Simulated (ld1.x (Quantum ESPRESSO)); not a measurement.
# BLYP TM semilocal dataset for U (Z = 92), scalar-relativistic all-electron reference.

The input file (ld1.x (Quantum ESPRESSO) 7.5):

```
&input
   title='U', zed=92., rel=1, dft='BLYP', iswitch=3,
   config='[Rn] 5f3 6d2 7s1 7p0',
   nld=4, rlderiv=2.75, eminld=-9.0, emaxld=5.0, deld=0.04
 /
 &inputp
   pseudotype=1, tm=.true., lloc=2,
   nlcc=.true., new_core_ps=.true., rcore=1.25,
   file_pseudopw='U.pp', file_wfcaegen='ae.wfc', file_wfcncgen='nc.wfc'
 /
4
6S  1  0   2.00   0.00  2.40  2.40  0.0
6P  2  1   6.00   0.00  2.55  2.55  0.0
5F  4  3   3.00   0.00  1.65  1.65  0.0
5D  3  2  10.00   0.00  1.40  1.40  0.0
 &test
   configts(1)='5d10 5f3 6s2 6p6 6d2 7s1 7p0'
 /
```

Command:

```bash
ld1.x < U.in > U.out
```

The program printed (shortened: banner, matrices, multipoles, cross overlaps and the repeated all-electron block are left out):

```
Program LD1 v.7.5
     --------------------------- All-electron run ----------------------------

     U
     scalar relativistic calculation

     atomic number is 92.00
     dft =BLYP   lsd =0 sic =0 latt =0  beta=0.20 tr2=1.0E-14
     Exchange-correlation= BLYP
                           (   1   3   1   3   0   0   0)
     mesh =1291 r(mesh) =  99.80432 a.u. xmin = -7.00 dx = 0.01250
     1 Ry =  13.60569312 eV, c = 137.03599908

     n l     nl                  e(Ry)          e(Ha)          e(eV)
     1 0     1S 1( 2.00)     -8534.6391     -4267.3195   -116119.6805
     2 0     2S 1( 2.00)     -1595.7037      -797.8519    -21710.6550
     2 1     2P 1( 6.00)     -1324.7316      -662.3658    -18023.8922
     3 0     3S 1( 2.00)      -402.8155      -201.4077     -5480.5837
     3 1     3P 1( 6.00)      -327.6423      -163.8211     -4457.8001
     4 0     4S 1( 2.00)      -102.5792       -51.2896     -1395.6611
     4 1     4P 1( 6.00)       -78.0395       -39.0197     -1061.7811
     3 2     3D 1(10.00)      -262.6650      -131.3325     -3573.7392
     5 0     5S 1( 2.00)       -22.7363       -11.3681      -309.3426
     5 1     5P 1( 6.00)       -15.1540        -7.5770      -206.1808
     4 2     4D 1(10.00)       -53.4206       -26.7103      -726.8238
     6 0     6S 1( 2.00)        -3.4445        -1.7222       -46.8646
     5 2     5D 1(10.00)        -7.1974        -3.5987       -97.9251
     4 3     4F 1(14.00)       -27.3231       -13.6616      -371.7502
     6 1     6P 1( 6.00)        -1.6372        -0.8186       -22.2748
     5 3     5F 1( 3.00)        -0.1734        -0.0867        -2.3591
     6 2     6D 1( 2.00)        -0.1288        -0.0644        -1.7524
     7 0     7S 1( 1.00)        -0.2816        -0.1408        -3.8318
     7 1     7P 1( 0.00)        -0.0705        -0.0352        -0.9586

     final scf error:  9.9E-15 reached in  32 iterations

     Etot =  -55960.517333 Ry,  -27980.258667 Ha, -761381.625837 eV

     Ekin =   65908.087521 Ry,   32954.043761 Ha,  896725.213140 eV
     Encl = -141749.354632 Ry,  -70874.677316 Ha,-1928598.219507 eV
     Eh   =   20826.975050 Ry,   10413.487525 Ha,  283365.431212 eV
     Exc  =    -946.225272 Ry,    -473.112636 Ha,  -12874.050682 eV

     normalization and overlap integrals

     s(1S/1S) =  1.000000  <r> =   0.0136  <r2> =    0.0003  r(max) =   0.0082
     s(2S/2S) =  1.000000  <r> =   0.0573  <r2> =    0.0039  r(max) =   0.0481
     s(2P/2P) =  1.000000  <r> =   0.0534  <r2> =    0.0035  r(max) =   0.0414
     s(3S/3S) =  1.000000  <r> =   0.1478  <r2> =    0.0250  r(max) =   0.1358
     s(3P/3P) =  1.000000  <r> =   0.1521  <r2> =    0.0269  r(max) =   0.1392
     s(4S/4S) =  1.000000  <r> =   0.3201  <r2> =    0.1156  r(max) =   0.3060
     s(4P/4P) =  1.000000  <r> =   0.3450  <r2> =    0.1351  r(max) =   0.3257
     s(3D/3D) =  1.000000  <r> =   0.1383  <r2> =    0.0224  r(max) =   0.1140
     s(5S/5S) =  1.000000  <r> =   0.6667  <r2> =    0.4966  r(max) =   0.6317
     s(5P/5P) =  1.000000  <r> =   0.7512  <r2> =    0.6331  r(max) =   0.7070
     s(4D/4D) =  1.000000  <r> =   0.3581  <r2> =    0.1475  r(max) =   0.3298
     s(6S/6S) =  1.000000  <r> =   1.4713  <r2> =    2.4189  r(max) =   1.3542
     s(5D/5D) =  1.000000  <r> =   0.8832  <r2> =    0.8858  r(max) =   0.8011
     s(4F/4F) =  1.000000  <r> =   0.3546  <r2> =    0.1473  r(max) =   0.2839
     s(6P/6P) =  1.000000  <r> =   1.8275  <r2> =    3.7654  r(max) =   1.6132
     s(5F/5F) =  1.000000  <r> =   1.5222  <r2> =    2.9905  r(max) =   1.0679
     s(6D/6D) =  1.000000  <r> =   3.4689  <r2> =   14.7453  r(max) =   2.4675
     s(7S/7S) =  1.000000  <r> =   4.1549  <r2> =   19.6122  r(max) =   3.5016
     s(7P/7P) =  1.000000  <r> =   6.5735  <r2> =   50.2694  r(max) =   5.2237

     ------------------------ End of All-electron run ------------------------

     --------------------- Generating NC pseudopotential ---------------------

      Generating local pot.: lloc=2, matching radius rcloc =   1.4000

      Computing core charge for nlcc:

       r > 1.26 : true rho core
      Core charge pseudized with two Bessel functions
      Integrated core pseudo-charge :  11.31

      Wfc   6S  rcut= 2.407  Using Troullier-Martins method

      Wfc   6P  rcut= 2.530  Using Troullier-Martins method

      Wfc   5F  rcut= 1.654  Using Troullier-Martins method

     ------------------- End of pseudopotential generation -------------------

     Computing logarithmic derivative in   2.74418

       Warning: n=3, l=1 expected 1 nodes, found 0
       Setting wfc to zero for this iteration
       (This warning will only be printed once per wavefunction)

     Computing logarithmic derivative in   2.74418
     Computing the partial wave expansion
     R is outside the sphere for l=    0 j= 0.00
     R is outside the sphere for l=    1 j= 0.00
       no projector for channel:   2
     R is outside the sphere for l=    3 j= 0.00

     ---------------------- Testing the pseudopotential ----------------------

     U
     scalar relativistic calculation

     atomic number is 92.00   valence charge is 24.00
     dft =BLYP   lsd =0 sic =0 latt =0  beta=0.20 tr2=1.0E-14
     mesh =1291 r(mesh) =  99.80432 xmin = -7.00 dx = 0.01250

     n l     nl             e AE (Ry)        e PS (Ry)    De AE-PS (Ry)
     3 2     5D   1(10.00)       -7.19736       -7.08390       -0.11346  !
     4 3     5F   1( 3.00)       -0.17339       -0.05773       -0.11566  !
     1 0     6S   1( 2.00)       -3.44449       -3.32646       -0.11802  !
     2 1     6P   1( 6.00)       -1.63717       -1.51754       -0.11962  !
     4 2     6D   1( 2.00)       -0.12880       -0.04373       -0.08506  !
     2 0     7S   1( 1.00)       -0.28163       -0.31074        0.02911  !
     3 1     7P   1( 0.00)       -0.07046       -0.07046        0.00000

     eps = 3.6E-15  iter = 29

     Etot =  -55960.517333 Ry,  -27980.258667 Ha, -761381.625837 eV
     Etotps =  -454.691174 Ry,    -227.345587 Ha,   -6186.388575 eV

     Ekin =     207.730184 Ry,     103.865092 Ha,    2826.313135 eV
     Encl =    -970.749229 Ry,    -485.374614 Ha,  -13207.716106 eV
     Ehrt =     356.362634 Ry,     178.181317 Ha,    4848.560641 eV
     Ecxc =     -59.513533 Ry,     -29.756766 Ha,    -809.722863 eV
     (Ecc =     -17.959672 Ry,      -8.979836 Ha,    -244.353791 eV)
     Epseu=      11.478770 Ry,       5.739385 Ha,     156.176618 eV

     ---------------------- End of pseudopotential test ----------------------
```

The potential misses its own reference levels by up to 1.6 eV, so it is not fit for use. ld1.x takes every shell without a wave as core, so the model core holds the 6d, 7s electrons as well and exchange and correlation see them twice. This cancels in the reference configuration, but the file is broken for other ones, and its errors say nothing about a proper core correction.

Generation and configuration tests took about 4.6 s on one core of a shared server CPU.

Transferability test of the new file with ld1.x, input:

```
&input
   title='U', zed=92., rel=1, dft='BLYP', iswitch=2,
   config='[Rn] 5f3 6d2 7s1 7p0'
 /
 &test
   file_pseudo='U.pp', nconf=8,
   configts(1)='5d10 5f3 6s2 6p6 6d2 7s1 7p0',
   configts(2)='5d10 5f3 6s2 6p6 6d1 7s2 7p0',
   configts(3)='5d10 5f3 6s2 6p6 6d1 7s1 7p0',
   configts(4)='5d10 5f3 6s2 6p6 6d1 7s0 7p0',
   configts(5)='5d10 5f2 6s2 6p6 6d0 7s0 7p0',
   configts(6)='5d10 5f3 6s2 6p6 6d1 7s1 7p1',
   configts(7)='5d10 5f3 6s1 6p6 6d1 7s2 7p0',
   configts(8)='5d10 5f2 6s2 6p6 6d1 7s2 7p0'
 /
```

```bash
ld1.x < U.test.in > U.test.out
```

Pseudopotential blocks of its output, shortened (energy terms left out; the distinct warnings before each block abridged to one line each):

```
     Warning: n=3, l=1 expected 1 nodes, found 0
     ---------------------- Testing the pseudopotential ----------------------

     n l     nl             e AE (Ry)        e PS (Ry)    De AE-PS (Ry)
     3 2     5D   1(10.00)       -7.19736       -7.08412       -0.11324  !
     4 3     5F   1( 3.00)       -0.17339       -0.05795       -0.11545  !
     1 0     6S   1( 2.00)       -3.44449       -3.32668       -0.11781  !
     2 1     6P   1( 6.00)       -1.63717       -1.51776       -0.11940  !
     4 2     6D   1( 2.00)       -0.12880       -0.04392       -0.08487  !
     2 0     7S   1( 1.00)       -0.28163       -0.31093        0.02930  !
     3 1     7P   1( 0.00)       -0.07046       -0.07046        0.00000

     eps = 1.7E-15  iter = 35

     Etot =  -55960.517333 Ry,  -27980.258667 Ha, -761381.625837 eV
     Etotps =  -454.691188 Ry,    -227.345594 Ha,   -6186.388772 eV

     ---------------------- End of pseudopotential test ----------------------

          ---------------------- Testing the pseudopotential ----------------------

     n l     nl             e AE (Ry)        e PS (Ry)    De AE-PS (Ry)
     3 2     5D   1(10.00)       -7.25328       -7.04788       -0.20539  !
     4 3     5F   1( 3.00)       -0.22818       -0.03991       -0.18828  !
     1 0     6S   1( 2.00)       -3.50354       -3.30949       -0.19405  !
     2 1     6P   1( 6.00)       -1.69153       -1.50736       -0.18417  !
     4 2     6D   1( 1.00)       -0.15899       -0.03465       -0.12434  !
     2 0     7S   1( 2.00)       -0.30114       -0.29817       -0.00297
     3 1     7P   1( 0.00)       -0.07661       -0.07661        0.00000

     eps = 5.6E-15  iter = 39

     Etot =  -55960.664946 Ry,  -27980.332473 Ha, -761383.634217 eV
     Etotps =  -454.956439 Ry,    -227.478219 Ha,   -6189.997690 eV
     dEtot_ae =      -0.147613 Ry
     dEtot_ps =      -0.265251 Ry,   Delta E=       0.117637 Ry

     ---------------------- End of pseudopotential test ----------------------

          ---------------------- Testing the pseudopotential ----------------------

     n l     nl             e AE (Ry)        e PS (Ry)    De AE-PS (Ry)
     3 2     5D   1(10.00)       -7.70073       -7.53480       -0.16592  !
     4 3     5F   1( 3.00)       -0.67394       -0.51013       -0.16382  !
     1 0     6S   1( 2.00)       -3.95217       -3.78378       -0.16839  !
     2 1     6P   1( 6.00)       -2.13901       -1.97369       -0.16532  !
     4 2     6D   1( 1.00)       -0.57087       -0.44936       -0.12151  !
     2 0     7S   1( 1.00)       -0.68175       -0.71491        0.03316  !
     3 1     7P   1( 0.00)       -0.39123       -0.39123        0.00000

     eps = 3.1E-15  iter = 47

     Etot =  -55960.178058 Ry,  -27980.089029 Ha, -761377.009767 eV
     Etotps =  -454.459020 Ry,    -227.229510 Ha,   -6183.229968 eV
     dEtot_ae =       0.339275 Ry
     dEtot_ps =       0.232168 Ry,   Delta E=       0.107107 Ry

     ---------------------- End of pseudopotential test ----------------------

          ---------------------- Testing the pseudopotential ----------------------

     n l     nl             e AE (Ry)        e PS (Ry)    De AE-PS (Ry)
     3 2     5D   1(10.00)       -8.21906       -8.14704       -0.07203  !
     4 3     5F   1( 3.00)       -1.18763       -1.09330       -0.09433  !
     1 0     6S   1( 2.00)       -4.47014       -4.37250       -0.09764  !
     2 1     6P   1( 6.00)       -2.65244       -2.54522       -0.10722  !
     4 2     6D   1( 1.00)       -1.03943       -0.95768       -0.08175  !
     2 0     7S   1( 0.00)       -1.10502       -1.21446        0.10944  !
     3 1     7P   1( 0.00)       -0.75141       -0.75141        0.00000

     eps = 1.5E-15  iter = 26

     Etot =  -55959.288072 Ry,  -27979.644036 Ha, -761364.900886 eV
     Etotps =  -453.500116 Ry,    -226.750058 Ha,   -6170.183413 eV
     dEtot_ae =       1.229261 Ry
     dEtot_ps =       1.191072 Ry,   Delta E=       0.038189 Ry

     ---------------------- End of pseudopotential test ----------------------

          Warning: n=2, l=0 expected 1 nodes, found 2
     ---------------------- Testing the pseudopotential ----------------------

     n l     nl             e AE (Ry)        e PS (Ry)    De AE-PS (Ry)
     3 2     5D   1(10.00)      -10.06675       -9.96424       -0.10251  !
     4 3     5F   1( 2.00)       -2.90636       -2.79265       -0.11371  !
     1 0     6S   1( 2.00)       -6.17541       -6.07534       -0.10007  !
     2 1     6P   1( 6.00)       -4.25762       -4.14630       -0.11132  !
     4 2     6D   1( 0.00)       -2.40102       -2.32343       -0.07760  !
     2 0     7S   1( 0.00)       -2.25763       -2.55037        0.29274  !
     3 1     7P   1( 0.00)       -1.73871       -1.73871        0.00000

     eps = 7.7E-15  iter = 17

     Etot =  -55955.571107 Ry,  -27977.785554 Ha, -761314.329004 eV
     Etotps =  -449.969880 Ry,    -224.984940 Ha,   -6122.152109 eV
     dEtot_ae =       4.946226 Ry
     dEtot_ps =       4.721308 Ry,   Delta E=       0.224918 Ry

     ---------------------- End of pseudopotential test ----------------------

          Warning: convergence not achieved
     Warning: n=1, l=0 expected 0 nodes, found 1
     Warning: n=2, l=1 expected 0 nodes, found 1
     Warning: n=3, l=2 expected 0 nodes, found 1
     ---------------------- Testing the pseudopotential ----------------------

     n l     nl             e AE (Ry)        e PS (Ry)    De AE-PS (Ry)
     3 2     5D   1(10.00)       -7.35506       -0.00000       -7.35506  !
     4 3     5F   1( 3.00)       -0.32889       -0.00000       -0.32889  !
     1 0     6S   1( 2.00)       -3.60647       -0.00000       -3.60647  !
     2 1     6P   1( 6.00)       -1.79333       -0.00000       -1.79333  !
     4 2     6D   1( 1.00)       -0.23937       -0.00001       -0.23936  !
     2 0     7S   1( 1.00)       -0.36634       -0.00000       -0.36634  !
     3 1     7P   1( 1.00)       -0.12051       -0.03615       -0.08436  !

     eps = 2.2E-01  iter =201

     Etot =  -55960.429911 Ry,  -27980.214955 Ha, -761380.436396 eV
     Etotps =  -174.727120 Ry,     -87.363560 Ha,   -2377.283575 eV
     dEtot_ae =       0.087422 Ry
     dEtot_ps =     279.964068 Ry,   Delta E=    -279.876646 Ry

     ---------------------- End of pseudopotential test ----------------------

          ---------------------- Testing the pseudopotential ----------------------

     n l     nl             e AE (Ry)        e PS (Ry)    De AE-PS (Ry)
     3 2     5D   1(10.00)       -8.08320       -7.79034       -0.29286  !
     4 3     5F   1( 3.00)       -0.98912       -0.71990       -0.26922  !
     1 0     6S   1( 1.00)       -4.26407       -3.99666       -0.26741  !
     2 1     6P   1( 6.00)       -2.39751       -2.14574       -0.25177  !
     4 2     6D   1( 1.00)       -0.71174       -0.52893       -0.18281  !
     2 0     7S   1( 2.00)       -0.76379       -0.79103        0.02723  !
     3 1     7P   1( 0.00)       -0.43550       -0.43550        0.00000

     eps = 3.3E-15  iter = 30

     Etot =  -55956.796402 Ry,  -27978.398201 Ha, -761330.999998 eV
     Etotps =  -451.320929 Ry,    -225.660464 Ha,   -6140.534059 eV
     dEtot_ae =       3.720931 Ry
     dEtot_ps =       3.370259 Ry,   Delta E=       0.350671 Ry

     ---------------------- End of pseudopotential test ----------------------

          ---------------------- Testing the pseudopotential ----------------------

     n l     nl             e AE (Ry)        e PS (Ry)    De AE-PS (Ry)
     3 2     5D   1(10.00)       -8.13326       -7.79674       -0.33652  !
     4 3     5F   1( 2.00)       -1.00871       -0.71946       -0.28925  !
     1 0     6S   1( 2.00)       -4.27251       -3.99379       -0.27872  !
     2 1     6P   1( 6.00)       -2.39698       -2.13979       -0.25719  !
     4 2     6D   1( 1.00)       -0.70692       -0.52367       -0.18325  !
     2 0     7S   1( 2.00)       -0.76211       -0.78815        0.02604  !
     3 1     7P   1( 0.00)       -0.43524       -0.43524        0.00000

     eps = 1.0E-15  iter = 27

     Etot =  -55960.058731 Ry,  -27980.029366 Ha, -761375.386242 eV
     Etotps =  -454.596483 Ry,    -227.298242 Ha,   -6185.100249 eV
     dEtot_ae =       0.458602 Ry
     dEtot_ps =       0.094705 Ry,   Delta E=       0.363897 Ry

     ---------------------- End of pseudopotential test ----------------------
```
